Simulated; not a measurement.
BCl2, SMILES `Cl[B-]Cl` (charge -1, multiplicity 3).

Cartesian coordinates (Å):
SMILES: Cl[B-]Cl
```xyz
3

Cl     1.5986    -0.3014     0.0000
B     -0.0019     0.6127     0.0000
Cl    -1.5967    -0.3113     0.0000
```
Charge -1, spin multiplicity 3.

Question: Give the CASSCF energy, the corrected energy and the weight of the reference for frozen-core fic-MRCISD+Q@CASSCF(2e,2o)/aug-cc-pVTZ // B3LYP-D3(BJ)/def2-TZVPD.

Answer: 
- CASSCF energy = -943.7430 Ha (equal to the ROHF energy, since a triplet in (2e,2o) is a single configuration)
- corrected energy = -944.2484 Ha
- weight of the reference = 0.868
